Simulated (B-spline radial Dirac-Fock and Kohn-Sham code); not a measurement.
## How core holes in Lu decay

System: neutral lutetium, configuration [Xe] 4f14 6s2 6p1 (not the ground configuration).

The computed values come from a radial finite-basis atomic code: independent-particle radiative and Coulomb Auger rates from relativistic LDA hole-state orbitals, with Dirac-Fock energies.

Partial widths are in eV. Coster-Kronig decay leaves a hole in the same principal shell; its rates are the weakest part of the model, often 1.5 to 2.5 times too large and more for N holes. Holes without an open Auger channel, or with an unreliable SCF state, are not listed.

```csv
hole,radiative,Auger,Coster-Kronig,total,fluorescence yield,lifetime (fs)
K (1s),31.4,1.51,0,32.9,0.954,0.0200
L1 (2s),0.665,1.85,2.91,5.42,0.123,0.121
L2 (2p1/2),1.13,2.73,0.650,4.51,0.250,0.146
L3 (2p3/2),1.02,3.40,0,4.42,0.231,0.149
M1 (3s),0.0228,0.917,16.3,17.2,0.00133,0.0383
M2 (3p1/2),0.0235,1.01,10.3,11.3,0.00208,0.0582
M3 (3p3/2),0.0244,1.19,8.46,9.67,0.00252,0.0680
M4 (3d3/2),0.0263,1.50,0.989,2.52,0.0104,0.261
M5 (3d5/2),0.0248,1.56,0,1.58,0.0157,0.416
N1 (4s),0.000687,0.0795,13.7,13.8,4.98e-05,0.0478
N2 (4p1/2),0.00128,0.0758,13.0,13.0,9.78e-05,0.0505
N3 (4p3/2),0.000833,0.0813,9.86,9.95,?,?
N4 (4d3/2),0.00108,0.0625,6.64,6.70,0.000161,0.0982
N5 (4d5/2),0.000977,0.0721,6.43,6.50,0.000150,0.101
N6 (4f5/2),2.04e-14,3.06e-05,0,3.06e-05,6.65e-10,21500
```

Problem. What are the fluorescence yield and the lifetime of the N3 (4p3/2) hole?

Solution. The yield is the radiative width over the total, 8.37e-05, and the lifetime is ħ/Γ = 0.0662 fs.
